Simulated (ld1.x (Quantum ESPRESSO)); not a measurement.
## Pseudopotential generation for Ta: TM, PBE, scalar-relativistic.

ld1.x (Quantum ESPRESSO) 7.5 was run on this input:

```
&input
   title='Ta', zed=73., rel=1, dft='PBE', iswitch=3,
   config='[Xe] 4f14 5d3 6s1.5 6p0.5',
   nld=3, rlderiv=3.80, eminld=-2.0, emaxld=5.0, deld=0.02
 /
 &inputp
   pseudotype=2, tm=.true., lloc=-1, rcloc=2.65,
   nlcc=.false.,
   file_pseudopw='Ta.UPF', file_wfcaegen='ae.wfc', file_wfcncgen='nc.wfc', file_beta='beta', file_chi='chi'
 /
3
6S  1  0   1.50   0.00  2.75  2.75  0.0
6P  2  1   0.50   0.00  3.50  3.50  0.0
5D  3  2   3.00   0.00  2.60  2.60  0.0
 &test
   configts(1)='5d3 6s1.5 6p0.5'
 /
```

Command:

```bash
ld1.x < Ta.in > Ta.out
```

The program printed (shortened: banner, matrices, multipoles, cross overlaps and the repeated all-electron block are left out):

```
Program LD1 v.7.5
     --------------------------- All-electron run ----------------------------

     Ta
     scalar relativistic calculation

     atomic number is 73.00
     dft =PBE   lsd =0 sic =0 latt =0  beta=0.20 tr2=1.0E-14
     Exchange-correlation= PBE
                           (   1   4   3   4   0   0   0)
     mesh =1273 r(mesh) = 100.43799 a.u. xmin = -7.00 dx = 0.01250
     1 Ry =  13.60569312 eV, c = 137.03599908

     n l     nl                  e(Ry)          e(Ha)          e(eV)
     1 0     1S 1( 2.00)     -4951.8187     -2475.9093    -67372.9251
     2 0     2S 1( 2.00)      -850.8124      -425.4062    -11575.8928
     2 1     2P 1( 6.00)      -745.5340      -372.7670    -10143.5066
     3 0     3S 1( 2.00)      -194.9514       -97.4757     -2652.4496
     3 1     3P 1( 6.00)      -163.6438       -81.8219     -2226.4878
     4 0     4S 1( 2.00)       -39.7935       -19.8967      -541.4181
     4 1     4P 1( 6.00)       -29.5256       -14.7628      -401.7159
     3 2     3D 1(10.00)      -127.1383       -63.5692     -1729.8049
     5 0     5S 1( 2.00)        -5.4232        -2.7116       -73.7861
     5 1     5P 1( 6.00)        -2.9535        -1.4767       -40.1838
     4 2     4D 1(10.00)       -16.3884        -8.1942      -222.9756
     4 3     4F 1(14.00)        -1.8732        -0.9366       -25.4858
     5 2     5D 1( 3.00)        -0.3134        -0.1567        -4.2641
     6 0     6S 1( 1.50)        -0.4372        -0.2186        -5.9490
     6 1     6P 1( 0.50)        -0.1299        -0.0650        -1.7678

     final scf error:  8.5E-15 reached in  28 iterations

     Etot =  -31208.976481 Ry,  -15604.488240 Ha, -424619.756679 eV

     Ekin =   34296.117785 Ry,   17148.058892 Ha,  466622.453888 eV
     Encl =  -77079.501305 Ry,  -38539.750652 Ha,-1048720.040825 eV
     Eh   =   12204.529524 Ry,    6102.264762 Ha,  166051.083420 eV
     Exc  =    -630.122485 Ry,    -315.061243 Ha,   -8573.253163 eV

     normalization and overlap integrals

     s(1S/1S) =  1.000000  <r> =   0.0187  <r2> =    0.0005  r(max) =   0.0116
     s(2S/2S) =  1.000000  <r> =   0.0789  <r2> =    0.0074  r(max) =   0.0670
     s(2P/2P) =  1.000000  <r> =   0.0706  <r2> =    0.0061  r(max) =   0.0549
     s(3S/3S) =  1.000000  <r> =   0.2048  <r2> =    0.0479  r(max) =   0.1891
     s(3P/3P) =  1.000000  <r> =   0.2049  <r2> =    0.0487  r(max) =   0.1868
     s(4S/4S) =  1.000000  <r> =   0.4587  <r2> =    0.2376  r(max) =   0.4262
     s(4P/4P) =  1.000000  <r> =   0.4877  <r2> =    0.2706  r(max) =   0.4480
     s(3D/3D) =  1.000000  <r> =   0.1856  <r2> =    0.0404  r(max) =   0.1529
     s(5S/5S) =  1.000000  <r> =   1.1001  <r2> =    1.3610  r(max) =   0.9847
     s(5P/5P) =  1.000000  <r> =   1.2936  <r2> =    1.9011  r(max) =   1.1298
     s(4D/4D) =  1.000000  <r> =   0.5231  <r2> =    0.3173  r(max) =   0.4593
     s(4F/4F) =  1.000000  <r> =   0.6394  <r2> =    0.5209  r(max) =   0.4424
     s(5D/5D) =  1.000000  <r> =   2.2181  <r2> =    6.0602  r(max) =   1.5833
     s(6S/6S) =  1.000000  <r> =   3.2623  <r2> =   12.1405  r(max) =   2.7443
     s(6P/6P) =  1.000000  <r> =   4.8442  <r2> =   27.4614  r(max) =   3.7983

     ------------------------ End of All-electron run ------------------------

     --------------------- Generating NC pseudopotential ---------------------

      Generating local potential from pseudized AE potential:
      Matching radius rcloc =   2.6500

      Local pseudo, rcloc= 2.677 Estimated cut-off energy=     3.42 Ry

      Wfc   6S  rcut= 2.744  Using Troullier-Martins method

      Wfc   6P  rcut= 3.524  Using Troullier-Martins method

      Wfc   5D  rcut= 2.610  Using Troullier-Martins method

     ------------------- End of pseudopotential generation -------------------

     Computing logarithmic derivative in   3.82214
     Computing logarithmic derivative in   3.82214
     Computing the partial wave expansion
     R is outside the sphere for l=    0 j= 0.00
     R is outside the sphere for l=    1 j= 0.00
     R is outside the sphere for l=    2 j= 0.00

     ---------------------- Testing the pseudopotential ----------------------

     Ta
     scalar relativistic calculation

     atomic number is 73.00   valence charge is  5.00
     dft =PBE   lsd =0 sic =0 latt =0  beta=0.20 tr2=1.0E-14
     mesh =1273 r(mesh) = 100.43799 xmin = -7.00 dx = 0.01250

     n l     nl             e AE (Ry)        e PS (Ry)    De AE-PS (Ry)
     3 2     5D   1( 3.00)       -0.31341       -0.31341        0.00000
     1 0     6S   1( 1.50)       -0.43724       -0.43724        0.00000
     2 1     6P   1( 0.50)       -0.12993       -0.12993       -0.00000

     eps = 3.5E-15  iter =  6

     Etot =  -31208.976481 Ry,  -15604.488240 Ha, -424619.756679 eV
     Etotps =    -9.203996 Ry,      -4.601998 Ha,    -125.226747 eV

     Ekin =       8.695274 Ry,       4.347637 Ha,     118.305228 eV
     Encl =     -21.532405 Ry,     -10.766203 Ha,    -292.963296 eV
     Ehrt =       8.237059 Ry,       4.118530 Ha,     112.070903 eV
     Ecxc =      -2.368399 Ry,      -1.184200 Ha,     -32.223715 eV
     Epseu=      -2.235525 Ry,      -1.117762 Ha,     -30.415866 eV

     ---------------------- End of pseudopotential test ----------------------
```

Generation and configuration tests took about 2.2 s on one core of a shared server CPU.

Transferability test of the new file with ld1.x, input:

```
&input
   title='Ta', zed=73., rel=1, dft='PBE', iswitch=2,
   config='[Xe] 4f14 5d3 6s1.5 6p0.5'
 /
 &test
   file_pseudo='Ta.UPF', nconf=8,
   configts(1)='5d3 6s1.5 6p0.5',
   configts(2)='5d3 6s2 6p0',
   configts(3)='5d3 6s1 6p0',
   configts(4)='5d3 6s0 6p0',
   configts(5)='5d4 6s1 6p0',
   configts(6)='5d3 6s1.5 6p0',
   configts(7)='5d2 6s2 6p0',
   configts(8)='5d3.5 6s1.5 6p0'
 /
```

```bash
ld1.x < Ta.test.in > Ta.test.out
```

Pseudopotential blocks of its output, shortened (energy terms left out):

```
     ---------------------- Testing the pseudopotential ----------------------

     n l     nl             e AE (Ry)        e PS (Ry)    De AE-PS (Ry)
     3 2     5D   1( 3.00)       -0.31341       -0.31341        0.00000
     1 0     6S   1( 1.50)       -0.43724       -0.43724        0.00000
     2 1     6P   1( 0.50)       -0.12993       -0.12993        0.00000

     eps = 2.9E-15  iter = 11

     Etot =  -31208.976481 Ry,  -15604.488240 Ha, -424619.756680 eV
     Etotps =    -9.203996 Ry,      -4.601998 Ha,    -125.226746 eV

     ---------------------- End of pseudopotential test ----------------------

          ---------------------- Testing the pseudopotential ----------------------

     n l     nl             e AE (Ry)        e PS (Ry)    De AE-PS (Ry)
     3 2     5D   1( 3.00)       -0.26390       -0.26360       -0.00030
     1 0     6S   1( 2.00)       -0.40000       -0.40043        0.00043
     2 1     6P   1( 0.00)       -0.10225       -0.10238        0.00013

     eps = 1.7E-15  iter = 18

     Etot =  -31209.127623 Ry,  -15604.563811 Ha, -424621.813070 eV
     Etotps =    -9.355257 Ry,      -4.677629 Ha,    -127.284762 eV
     dEtot_ae =      -0.151142 Ry
     dEtot_ps =      -0.151261 Ry,   Delta E=       0.000120 Ry

     ---------------------- End of pseudopotential test ----------------------

          ---------------------- Testing the pseudopotential ----------------------

     n l     nl             e AE (Ry)        e PS (Ry)    De AE-PS (Ry)
     3 2     5D   1( 3.00)       -0.77071       -0.76910       -0.00161
     1 0     6S   1( 1.00)       -0.85403       -0.85193       -0.00210
     2 1     6P   1( 0.00)       -0.48603       -0.48510       -0.00094

     eps = 8.9E-15  iter = 25

     Etot =  -31208.505287 Ry,  -15604.252643 Ha, -424613.345757 eV
     Etotps =    -8.733131 Ry,      -4.366565 Ha,    -118.820299 eV
     dEtot_ae =       0.471194 Ry
     dEtot_ps =       0.470865 Ry,   Delta E=       0.000329 Ry

     ---------------------- End of pseudopotential test ----------------------

          ---------------------- Testing the pseudopotential ----------------------

     n l     nl             e AE (Ry)        e PS (Ry)    De AE-PS (Ry)
     3 2     5D   1( 3.00)       -1.34589       -1.33936       -0.00653  !
     1 0     6S   1( 0.00)       -1.35483       -1.34017       -0.01465  !
     2 1     6P   1( 0.00)       -0.92183       -0.91237       -0.00946  !

     eps = 4.3E-15  iter =  7

     Etot =  -31207.404855 Ry,  -15603.702428 Ha, -424598.373628 eV
     Etotps =    -7.639421 Ry,      -3.819710 Ha,    -103.939616 eV
     dEtot_ae =       1.571625 Ry
     dEtot_ps =       1.564575 Ry,   Delta E=       0.007050 Ry

     ---------------------- End of pseudopotential test ----------------------

          ---------------------- Testing the pseudopotential ----------------------

     n l     nl             e AE (Ry)        e PS (Ry)    De AE-PS (Ry)
     3 2     5D   1( 4.00)       -0.19436       -0.19346       -0.00090
     1 0     6S   1( 1.00)       -0.36482       -0.36496        0.00014
     2 1     6P   1( 0.00)       -0.08930       -0.09037        0.00107

     eps = 4.4E-15  iter = 25

     Etot =  -31208.973730 Ry,  -15604.486865 Ha, -424619.719258 eV
     Etotps =    -9.200357 Ry,      -4.600179 Ha,    -125.177235 eV
     dEtot_ae =       0.002750 Ry
     dEtot_ps =       0.003639 Ry,   Delta E=      -0.000889 Ry

     ---------------------- End of pseudopotential test ----------------------

          ---------------------- Testing the pseudopotential ----------------------

     n l     nl             e AE (Ry)        e PS (Ry)    De AE-PS (Ry)
     3 2     5D   1( 3.00)       -0.50765       -0.50694       -0.00071
     1 0     6S   1( 1.50)       -0.62035       -0.62011       -0.00025
     2 1     6P   1( 0.00)       -0.28613       -0.28609       -0.00004

     eps = 8.6E-15  iter = 22

     Etot =  -31208.873240 Ry,  -15604.436620 Ha, -424618.352018 eV
     Etotps =    -9.100710 Ry,      -4.550355 Ha,    -123.821465 eV
     dEtot_ae =       0.103241 Ry
     dEtot_ps =       0.103286 Ry,   Delta E=      -0.000045 Ry

     ---------------------- End of pseudopotential test ----------------------

          ---------------------- Testing the pseudopotential ----------------------

     n l     nl             e AE (Ry)        e PS (Ry)    De AE-PS (Ry)
     3 2     5D   1( 2.00)       -0.88971       -0.88157       -0.00814  !
     1 0     6S   1( 2.00)       -0.92122       -0.92000       -0.00123
     2 1     6P   1( 0.00)       -0.52768       -0.52579       -0.00188

     eps = 3.3E-16  iter = 17

     Etot =  -31208.563101 Ry,  -15604.281551 Ha, -424614.132363 eV
     Etotps =    -8.793607 Ry,      -4.396804 Ha,    -119.643123 eV
     dEtot_ae =       0.413380 Ry
     dEtot_ps =       0.410389 Ry,   Delta E=       0.002991 Ry

     ---------------------- End of pseudopotential test ----------------------

          ---------------------- Testing the pseudopotential ----------------------

     n l     nl             e AE (Ry)        e PS (Ry)    De AE-PS (Ry)
     3 2     5D   1( 3.50)       -0.22638       -0.22603       -0.00035
     1 0     6S   1( 1.50)       -0.38103       -0.38131        0.00028
     2 1     6P   1( 0.00)       -0.09494       -0.09555        0.00061

     eps = 2.8E-15  iter = 20

     Etot =  -31209.054965 Ry,  -15604.527483 Ha, -424620.824513 eV
     Etotps =    -9.282148 Ry,      -4.641074 Ha,    -126.290060 eV
     dEtot_ae =      -0.078484 Ry
     dEtot_ps =      -0.078152 Ry,   Delta E=      -0.000332 Ry

     ---------------------- End of pseudopotential test ----------------------
```
